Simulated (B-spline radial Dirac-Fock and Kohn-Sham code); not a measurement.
## How the binding energies of Db¹⁴⁺ add up

System: Db¹⁴⁺ in the configuration [Rn] 5f5 (tabulated as the ground configuration, which this calculation does not bear out); nuclear rms radius 5.9599 fm (A = 268).

Input of the calculation (task.json; shells as n, l, electrons):

```json
{"items": [{
  "Z": 105,
  "q": 14,
  "cfg": [[1, 0, 2], [2, 0, 2], [2, 1, 6], [3, 0, 2], [3, 1, 6], [3, 2, 10], [4, 0, 2], [4, 1, 6], [4, 2, 10], [4, 3, 14], [5, 0, 2], [5, 1, 6], [5, 2, 10], [5, 3, 5], [6, 0, 2], [6, 1, 6]],
  "A": 268,
  "rrms": 5.9599,
  "do": ["binding"]
}]}
```

Run with: `python xray_run.py task.json out`

The computed values come from an atomic code on a B-spline grid: relaxed Dirac-Fock hole states (ΔSCF) with Breit and QED corrections and a finite nucleus. No correlation. Energies are counted from the vacuum level.

All terms are in eV, carry their sign (relaxation lowers the binding energy) and add up to the binding energy; ⟨r⟩ is the mean radius of the orbital in the initial state.

```csv
subshell,−ε (Koopmans),relaxation,Gaunt,retardation,QED,binding energy,⟨r⟩ (bohr)
K,162336.7,-113.25,-855.50,83.41,-414.23,161037.1,0.011
L1,32446.8,-64.58,-112.96,9.37,-75.16,32203.5,0.045
L2,31439.3,-71.77,-187.45,15.25,-11.69,31183.6,0.036
L3,23863.2,-62.10,-108.52,28.01,-10.89,23709.7,0.048
M1,8852.9,-34.57,-23.92,2.14,-17.38,8779.2,0.119
M2,8386.3,-36.63,-38.78,2.44,-3.21,8310.1,0.111
M3,6566.9,-31.44,-21.86,5.95,-3.11,6516.5,0.133
M4,5852.4,-35.70,-16.85,1.74,1.09,5802.7,0.114
M5,5519.9,-34.13,-11.96,1.89,0.33,5476.0,0.120
N1,2699.1,-14.53,-6.02,0.55,-4.82,2674.3,0.257
N2,2477.9,-14.89,-9.80,0.57,-0.75,2453.0,0.253
N3,1966.7,-12.33,-4.95,1.52,-0.77,1950.2,0.292
N4,1622.2,-12.92,-3.13,0.26,0.36,1606.8,0.285
N5,1533.9,-12.23,-1.90,0.32,0.16,1520.3,0.296
N6,1081.0,-13.63,-0.29,-0.12,0.38,1067.3,0.277
N7,1056.0,-13.26,0.28,-0.11,0.29,1043.2,0.282
O1,886.9,-4.61,-1.54,0.13,-1.34,879.6,0.514
O2,789.0,-4.47,-2.47,0.12,-0.16,782.0,0.525
O3,647.1,-3.41,-1.14,0.40,-0.17,642.8,0.599
O4,498.6,-3.10,-0.54,0.04,0.12,495.1,0.637
O5,476.5,-2.85,-0.25,0.06,0.07,473.5,0.659
"O6,7",305.9,-2.10,0.21,-0.04,0.09,304.1,0.759
P1,347.2,-0.74,-0.43,0.03,-0.39,345.7,0.995
P2,306.3,-0.72,-0.67,0.03,-0.04,304.9,1.041
P3,266.1,-0.48,-0.30,0.11,-0.04,265.4,1.174
```

For the deepest level, K (1s), the Breit terms make up -0.479 % of the binding energy, QED -0.257 % and orbital relaxation -0.070 %.
